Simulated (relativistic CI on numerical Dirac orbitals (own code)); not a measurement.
# Slater and spin-orbit integrals, Ts107+

Computed by Dirac-Coulomb-Breit CI, orbitals from a KLI potential per configuration, model QED (radiative potential, 1s self-energy scaled to tabulated hydrogen-like ionisation energies up to Z = 110 and extrapolated), unscaled Slater integrals (own radial code, finite nucleus).

Slater integrals F^k, G^k are unscaled and averaged over j, outside the closed core 1s2; ζ comes from projecting the Hamiltonian with its Breit term on Σ l·s of the shell.

- 2s2.2p5.3s: ζ(2p) = 7.6569e+07, G^1(2p,3s) = 312920 cm⁻¹; <r>(2p) = 0.03677, <r^2>(2p) = 0.00173, <r>(3s) = 0.09206, <r^2>(3s) = 0.009865 (bohr units).
- 2s2.2p5.3p: ζ(2p) = 7.6596e+07, F^2(2p,3p) = 725280, G^0(2p,3p) = 359330, G^2(2p,3p) = 337490, ζ(3p) = 2.1766e+07 cm⁻¹; <r>(2p) = 0.03678, <r^2>(2p) = 0.00173, <r>(3p) = 0.09775, <r^2>(3p) = 0.01132 (bohr units).
- 2s2.2p5.3d: ζ(2p) = 7.6669e+07, F^2(2p,3d) = 805950, G^1(2p,3d) = 719040, G^3(2p,3d) = 413280, ζ(3d) = 2.2832e+06 cm⁻¹; <r>(2p) = 0.03677, <r^2>(2p) = 0.00173, <r>(3d) = 0.091, <r^2>(3d) = 0.009565 (bohr units).

Averages of the first 10 configurations, taken without configuration mixing, which lowers the lowest level and can move excited configurations by several eV; other configurations of the list can lie among them:

```json
{"Configuration": "2s2.2p6", "Parity": "even", "States": "1", "Average energy above the lowest level (eV)": "4.4"}
{"Configuration": "2s2.2p5.3s", "Parity": "odd", "States": "12", "Average energy above the lowest level (eV)": "24200.2"}
{"Configuration": "2s2.2p5.3p", "Parity": "even", "States": "36", "Average energy above the lowest level (eV)": "27168.9"}
{"Configuration": "2s2.2p5.3d", "Parity": "odd", "States": "60", "Average energy above the lowest level (eV)": "29232.8"}
{"Configuration": "2s.2p6.3s", "Parity": "even", "States": "4", "Average energy above the lowest level (eV)": "34562.8"}
{"Configuration": "2s2.2p5.4s", "Parity": "odd", "States": "12", "Average energy above the lowest level (eV)": "35208.0"}
{"Configuration": "2s2.2p4.3s2", "Parity": "even", "States": "15", "Average energy above the lowest level (eV)": "48629.8"}
{"Configuration": "2s2.2p5.4p", "Parity": "even", "States": "36", "Average energy above the lowest level (eV)": "36410.9"}
{"Configuration": "2s2.2p5.4d", "Parity": "odd", "States": "60", "Average energy above the lowest level (eV)": "37252.2"}
{"Configuration": "2s.2p6.3p", "Parity": "odd", "States": "12", "Average energy above the lowest level (eV)": "37515.1"}
```

The run behind this took 1.5 s of wall time on one thread (processor not recorded).
